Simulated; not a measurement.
Consider the redistribution: `CO[SiH](F)SC` + `[BH2][GeH2][Cl]` → `B[SiH](F)OC` + `C[S][GeH2][Cl]`.

Program: an electronic-structure code. Geometries: PBE0-D4/def2-TZVP. ΔE: electronic, gas phase. CBS: MP2 limit from def2 TZ/QZ plus the TZ coupled-cluster correction, frozen cores. DFT in def2-TZVPP. B3LYP here is the variant with VWN-RPA as its local correlation; programs differ in this. For Ge outer-core shells are correlated without core-valence functions, which leaves a few kJ/mol of doubt a bond. Scalar relativity is left out up to krypton. One conformer a species, not always the lowest.

`CO[SiH](F)SC`:

```xyz
13

C     0.342    1.510   -2.025
O     0.584    0.138   -1.786
Si    0.084   -0.743   -0.526
F    -1.510   -0.868   -0.490
S     0.699    0.188    1.269
C    -0.276   -0.795    2.451
H     1.070    1.858   -2.759
H    -0.664    1.656   -2.427
H     0.449    2.103   -1.112
H     0.602   -2.110   -0.710
H    -0.038   -0.411    3.442
H    -1.342   -0.678    2.265
H     0.000   -1.848    2.408
```

`[BH2][GeH2][Cl]`:

Z-matrix (Å, degrees):
```
Ge
Cl 1 2.168
B 1 2.053 2 111.0
H 1 1.539 2 105.7 3 122.5
H 1 1.539 2 105.7 3 -122.5
H 3 1.191 1 121.6 2 -0.2
H 3 1.195 1 118.7 2 179.8
```

`B[SiH](F)OC`:

Cartesian coordinates in Å:
```
B -0.149 1.268 1.980
Si 0.177 -0.309 0.776
F -0.656 -1.573 1.312
O -0.356 0.175 -0.687
C -0.068 -0.446 -1.922
H 0.740 1.924 2.436
H -1.269 1.593 2.240
H 1.570 -0.816 0.634
H -0.080 0.314 -2.705
H -0.826 -1.201 -2.152
H 0.917 -0.926 -1.912
```

`C[S][GeH2][Cl]`:

Cartesian coordinates in Å:
```
C -0.528 -1.451 -0.178
S -0.707 0.037 -1.202
Ge 0.321 1.479 0.092
Cl 2.394 0.904 0.329
H 0.524 -1.692 -0.028
H -1.029 -1.332 0.783
H -1.004 -2.262 -0.727
H 0.285 2.851 -0.585
H -0.255 1.466 1.515
```

Question: Is it downhill or uphill in electronic energy at CCSD(T)/CBS, and by how much? (An estimate is asked.)

Answer: Computed: Uphill: ΔE = +36.3 kJ/mol.

Question: What do these levels give: PBE-D4, r2SCAN-D4, B3LYP-D4, B2PLYP, r2SCAN, HF/def2-TZVPP, HF/def2-QZVPP, MP2/def2-QZVPP, SCS-MP2/def2-QZVPP, HF/CBS(def2), MP2/CBS(def2), CCSD/CBS(def2)? (An estimate is asked.)

Answer: The calculation gave: PBE-D4 32.5, r2SCAN-D4 37.4, B3LYP-D4 32.8, B2PLYP 32.5, r2SCAN 37.1, HF/def2-TZVPP 30.9, HF/def2-QZVPP 31.1, MP2/def2-QZVPP 36.1, SCS-MP2/def2-QZVPP 33.7, HF/CBS(def2) 31.1, MP2/CBS(def2) 37.1, CCSD/CBS(def2) 36.4 kJ/mol.

Largest T1 diagnostic among the species: 0.012.

Wall times of runs on species here (7 to 13 atoms): PBE-D4/def2-TZVPP single point (4 runs), 1.9 to 3.8 s each on 2 to 4 threads, plus one NVIDIA H100 GPU for one of the runs; r2SCAN-D4/def2-TZVPP single point (4 runs), 3.4 to 5.5 s each on 2 to 4 threads, plus one NVIDIA H100 GPU for one of the runs; PBE0-D4/def2-TZVP relaxation (4 runs), 20 to 49 s each on 2 to 4 threads, plus one NVIDIA H100 GPU for one of the runs; PBE0-D4/def2-TZVP vibrational analysis (3 runs), 81 s to 2.1 min each on 2 to 4 threads. They ran on AMD EPYC 7R13 or Arm Neoverse V1 (where recorded). Some hosts and some GPUs were shared with other jobs. The program was a development build.
